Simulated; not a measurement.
Values are calculated unless marked as measured or tabulated.
Og21+, 97 electrons, occupied as [Hg] 5f(5/2: 6, 7/2: 7) 6p(1/2: 2, 3/2: 2) (not the ground configuration). Code: a radial shooting solver on a logarithmic mesh with Libxc functionals. Model: Dirac Kohn-Sham, relativistic LDA (MacDonald-Vosko exchange, VWN5 correlation), spin-unpolarised, spherical densities, finite nucleus; Fermi nuclear charge, rms radius 6.14 fm (estimated from 0.836 A^(1/3) + 0.57 fm).

Spin-orbit splittings of the eigenvalues, e(l+1/2) - e(l-1/2), with zeta = 2 splitting/(2l+1) and mean radii in bohr:

[
 {"shell": "2p", "occ.": "6", "splitting (eV)": "14450", "zeta (eV)": "9634", "<r> j=l-1/2": "0.02764", "<r> j=l+1/2": "0.04211"},
 {"shell": "3p", "occ.": "6", "splitting (eV)": "3536", "zeta (eV)": "2357", "<r> j=l-1/2": "0.08923", "<r> j=l+1/2": "0.1150"},
 {"shell": "3d", "occ.": "10", "splitting (eV)": "564.5", "zeta (eV)": "225.8", "<r> j=l-1/2": "0.09761", "<r> j=l+1/2": "0.1044"},
 {"shell": "4p", "occ.": "6", "splitting (eV)": "1029", "zeta (eV)": "685.8", "<r> j=l-1/2": "0.2034", "<r> j=l+1/2": "0.2497"},
 {"shell": "4d", "occ.": "10", "splitting (eV)": "156.9", "zeta (eV)": "62.74", "<r> j=l-1/2": "0.2402", "<r> j=l+1/2": "0.2519"},
 {"shell": "4f", "occ.": "14", "splitting (eV)": "47.26", "zeta (eV)": "13.50", "<r> j=l-1/2": "0.2304", "<r> j=l+1/2": "0.2358"},
 {"shell": "5p", "occ.": "6", "splitting (eV)": "311.7", "zeta (eV)": "207.8", "<r> j=l-1/2": "0.4108", "<r> j=l+1/2": "0.4967"},
 {"shell": "5d", "occ.": "10", "splitting (eV)": "43.33", "zeta (eV)": "17.33", "<r> j=l-1/2": "0.5157", "<r> j=l+1/2": "0.5387"},
 {"shell": "5f", "occ.": "13", "splitting (eV)": "10.67", "zeta (eV)": "3.047", "<r> j=l-1/2": "0.5819", "<r> j=l+1/2": "0.5934"},
 {"shell": "6p", "occ.": "4", "splitting (eV)": "91.67", "zeta (eV)": "61.12", "<r> j=l-1/2": "0.7980", "<r> j=l+1/2": "0.9402"}
]

Cost: the run behind this needed 0.2 s on one thread (processor not recorded).
